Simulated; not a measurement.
The nobelium ion No58+, 44 electrons, occupied as [Kr] 4d8.

Method: non-relativistic Kohn-Sham, LDA (Slater exchange, Perdew-Wang correlation), spin-unpolarised, spherical densities, point nucleus; relativity is left out, which matters for an element this heavy; computed with a radial shooting solver on a logarithmic mesh with Libxc functionals.

Energy parts (hartree):
part                       energy
total                 -30224.3009
kinetic                30219.8703
electron-nucleus      -66079.0097
Hartree                 6005.6670
exchange-correlation    -370.8286

Orbitals (lengths in bohr, moments of r in powers of bohr):
orbital  occ.  eigenvalue (hartree)      <r>      <r^2>
1s          2             -4686.653  0.01482  0.0002933
2s          2             -924.6507  0.06176   0.004464
2p          6             -901.3337  0.05201   0.003268
3s          2             -322.1557   0.1506    0.02578
3p          6             -310.9049   0.1423    0.02335
3d         10             -290.0768   0.1228    0.01744
4s          2             -153.1104   0.2940    0.09699
4p          6             -147.8239   0.2890    0.09438
4d          8             -138.3104   0.2758    0.08685
5s          0             -89.31340   0.4936     0.2719
5p          0             -86.66579   0.4927     0.2720

The highest occupied level is 4d at -3763.6 eV. Virial ratio -V/T = 2.00015.

Time and hardware: the calculation behind this took 0.07 s (wall time) on one thread (processor not recorded).
